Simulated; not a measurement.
The numbers below are computed, except where a source is named.
Q: Isoelectronic series with 27 electrons, each ion in its NIST ground configuration. Level of theory: Dirac Kohn-Sham, PBE, spin-unpolarised, spherical densities, point nucleus; open shells fill j = l - 1/2 first (a radial shooting solver on a logarithmic mesh with Libxc functionals). Total energies (hartree) and mean radii <r> (bohr) (* marks an orbital that is empty in some or all of the ions):

ion    configuration  E (hartree)  4s1/2*   3d5/2   3d3/2
Co      [Ar] 3d7 4s2  -1393.18741   2.894   1.075   1.068
Ge5+        [Ar] 3d9  -2091.77599   1.648  0.6852  0.6814
Rb10+       [Ar] 3d9  -2947.04944   1.170  0.4988  0.4957
Mo15+       [Ar] 3d9  -3961.07042  0.9183  0.3972  0.3942
Ag20+       [Ar] 3d9  -5137.32600  0.7577  0.3314  0.3284
Te25+       [Ar] 3d9  -6480.23458  0.6450  0.2849  0.2817
La30+       [Ar] 3d9   -7995.1650  0.5609  0.2500  0.2466
Sm35+       [Ar] 3d9   -9688.5629  0.4954  0.2228  0.2192
Ho40+       [Ar] 3d9  -11568.1468  0.4428  0.2010  0.1972
Hf45+       [Ar] 3d9  -13643.1808  0.3994  0.1830  0.1790
Ir50+       [Ar] 3d9  -15924.8494  0.3628  0.1680  0.1638
Pb55+       [Ar] 3d9  -18426.7787  0.3315  0.1553  0.1508
Fr60+       [Ar] 3d9  -21165.7758  0.3043  0.1443  0.1396
Bk70+       [Ar] 3d9  -27445.1366  0.2589  0.1263  0.1211
No75+       [Ar] 3d9  -31047.8896  0.2396  0.1189  0.1135
Bh80+       [Ar] 3d9  -35019.3563  0.2219  0.1123  0.1066

Estimate the row of U65+ ([Ar] 3d9).

A: E (hartree) -24162.9083; 4s1/2* 0.2803; 3d5/2 0.1347; 3d3/2 0.1298.

Timing: 17 timed runs behind this took 0.08 to 0.09 s of wall time each (median 0.08 s), on one thread (processor not recorded).
